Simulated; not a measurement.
# Molecular dynamics of F3GeHO

Input file:

```yaml
crystal:
  periodic: [false, false, false]
  atoms:
    - { symbol: Ge, position_ang: [-0.017228, -0.005645, 0.03258] }
    - { symbol: O, position_ang: [0.008701, -0.025651, 1.787489] }
    - { symbol: H, position_ang: [-0.868987, -0.259464, 2.148449] }
    - { symbol: F, position_ang: [1.612846, 0.012935, -0.524102] }
    - { symbol: F, position_ang: [-0.815773, 1.384051, -0.620004] }
    - { symbol: F, position_ang: [-0.82746, -1.387626, -0.625511] }
basis:
  gaussian: { orbitals: def2-SVP }
hamiltonian:
  xc: pbe
md:
  timestep: 0.5
  n_steps: 100
  ensemble: nve
  temperature: 300.0
  initial_velocities: maxwell_boltzmann
  seed: 803254
```

Launched with:

```bash
$ dft run input.yaml --threads 1 --pin off --max-ram 2048MiB --backend cpu --events-out ev --progress --plain --runs-dir out
```

It starts from a relaxed structure.

Output, in part (one step line in 4, the closing report, with atoms numbered from 0):

```
md step     0: t =     0.00 fs  T =   300.0 K  F+E_penalty+E_count = -66702.16907659 eV  E_kin = 0.155112 eV  conserved = -66702.01396459 eV  (27 SCF iters)
md step     4: t =     2.00 fs  T =   273.4 K  F+E_penalty+E_count = -66702.15484933 eV  E_kin = 0.141340 eV  conserved = -66702.01350933 eV  (25 SCF iters)
md step     8: t =     4.00 fs  T =   282.3 K  F+E_penalty+E_count = -66702.15991442 eV  E_kin = 0.145963 eV  conserved = -66702.01395170 eV  (26 SCF iters)
md step    12: t =     6.00 fs  T =   236.5 K  F+E_penalty+E_count = -66702.13583641 eV  E_kin = 0.122269 eV  conserved = -66702.01356699 eV  (26 SCF iters)
md step    16: t =     8.00 fs  T =   238.8 K  F+E_penalty+E_count = -66702.13724367 eV  E_kin = 0.123455 eV  conserved = -66702.01378825 eV  (26 SCF iters)
md step    20: t =    10.00 fs  T =   228.2 K  F+E_penalty+E_count = -66702.13172357 eV  E_kin = 0.118014 eV  conserved = -66702.01370999 eV  (28 SCF iters)
md step    24: t =    12.00 fs  T =   223.3 K  F+E_penalty+E_count = -66702.12915976 eV  E_kin = 0.115462 eV  conserved = -66702.01369744 eV  (26 SCF iters)
md step    28: t =    14.00 fs  T =   226.0 K  F+E_penalty+E_count = -66702.13063295 eV  E_kin = 0.116830 eV  conserved = -66702.01380303 eV  (26 SCF iters)
md step    32: t =    16.00 fs  T =   211.3 K  F+E_penalty+E_count = -66702.12283285 eV  E_kin = 0.109270 eV  conserved = -66702.01356288 eV  (26 SCF iters)
md step    36: t =    18.00 fs  T =   245.4 K  F+E_penalty+E_count = -66702.14084869 eV  E_kin = 0.126894 eV  conserved = -66702.01395466 eV  (25 SCF iters)
md step    40: t =    20.00 fs  T =   223.9 K  F+E_penalty+E_count = -66702.12927523 eV  E_kin = 0.115773 eV  conserved = -66702.01350240 eV  (25 SCF iters)
md step    44: t =    22.00 fs  T =   240.3 K  F+E_penalty+E_count = -66702.13820146 eV  E_kin = 0.124246 eV  conserved = -66702.01395570 eV  (27 SCF iters)
md step    48: t =    24.00 fs  T =   200.7 K  F+E_penalty+E_count = -66702.11731340 eV  E_kin = 0.103745 eV  conserved = -66702.01356797 eV  (27 SCF iters)
md step    52: t =    26.00 fs  T =   207.7 K  F+E_penalty+E_count = -66702.12117566 eV  E_kin = 0.107374 eV  conserved = -66702.01380133 eV  (27 SCF iters)
md step    56: t =    28.00 fs  T =   196.9 K  F+E_penalty+E_count = -66702.11551687 eV  E_kin = 0.101810 eV  conserved = -66702.01370696 eV  (26 SCF iters)
md step    60: t =    30.00 fs  T =   188.5 K  F+E_penalty+E_count = -66702.11117059 eV  E_kin = 0.097454 eV  conserved = -66702.01371632 eV  (26 SCF iters)
md step    64: t =    32.00 fs  T =   180.8 K  F+E_penalty+E_count = -66702.10726312 eV  E_kin = 0.093469 eV  conserved = -66702.01379370 eV  (26 SCF iters)
md step    68: t =    34.00 fs  T =   157.7 K  F+E_penalty+E_count = -66702.09512408 eV  E_kin = 0.081558 eV  conserved = -66702.01356588 eV  (27 SCF iters)
md step    72: t =    36.00 fs  T =   184.2 K  F+E_penalty+E_count = -66702.10917852 eV  E_kin = 0.095232 eV  conserved = -66702.01394676 eV  (26 SCF iters)
md step    76: t =    38.00 fs  T =   157.9 K  F+E_penalty+E_count = -66702.09515900 eV  E_kin = 0.081659 eV  conserved = -66702.01350038 eV  (28 SCF iters)
md step    80: t =    40.00 fs  T =   174.8 K  F+E_penalty+E_count = -66702.10430748 eV  E_kin = 0.090377 eV  conserved = -66702.01393072 eV  (27 SCF iters)
md step    84: t =    42.00 fs  T =   144.3 K  F+E_penalty+E_count = -66702.08819689 eV  E_kin = 0.074622 eV  conserved = -66702.01357512 eV  (28 SCF iters)
md step    88: t =    44.00 fs  T =   159.3 K  F+E_penalty+E_count = -66702.09614270 eV  E_kin = 0.082365 eV  conserved = -66702.01377748 eV  (26 SCF iters)
md step    92: t =    46.00 fs  T =   162.0 K  F+E_penalty+E_count = -66702.09750450 eV  E_kin = 0.083757 eV  conserved = -66702.01374791 eV  (29 SCF iters)
md step    96: t =    48.00 fs  T =   160.4 K  F+E_penalty+E_count = -66702.09661947 eV  E_kin = 0.082930 eV  conserved = -66702.01368899 eV  (25 SCF iters)
md step   100: t =    50.00 fs  T =   164.9 K  F+E_penalty+E_count = -66702.09911668 eV  E_kin = 0.085278 eV  conserved = -66702.01383841 eV  (28 SCF iters)
Total energy: -66702.09914462 eV, -2451.2569312580 hartree
Atom 0 at    -0.037301     0.004290     0.023217 Å, force     0.540858     0.235467    -0.293715 eV/Å
Atom 1 at    -0.156473    -0.028424     1.763739 Å, force     0.408738    -0.406756     0.559199 eV/Å
Atom 2 at     0.272737    -0.868338     2.072758 Å, force    -0.346064     0.552031    -0.069546 eV/Å
Atom 3 at     1.589468    -0.003763    -0.598468 Å, force    -0.216275    -0.053883     0.131038 eV/Å
Atom 4 at    -0.714147     1.476201    -0.579145 Å, force    -0.171951    -0.307367     0.044412 eV/Å
Atom 5 at    -0.750448    -1.466420    -0.532194 Å, force    -0.215305    -0.019492    -0.371387 eV/Å
Dipole moment:     0.063978    -0.251487     0.312414 e Å
```

The run went to its last step. The conserved energy stayed within 0.082 meV per atom of its start (net change 0.021 meV per atom), so the integration is sound. A run of 0.05 ps of so small a system gives no equilibrium averages.

The same pairs are bonded in the first frame and the last. Pairs count as bonded within 1.25 times the sum of covalent radii (0.12 Å more for H–H).

Last frame:

```xyz
6
Properties=species:S:1:pos:R:3
Ge -0.037 0.004 0.023
O -0.157 -0.028 1.764
H 0.273 -0.868 2.073
F 1.589 -0.004 -0.599
F -0.714 1.476 -0.579
F -0.750 -1.466 -0.532
```

Run time: 4.2 min on 1 thread of Arm Neoverse V1, on a shared host, peak memory 0.12 GiB.
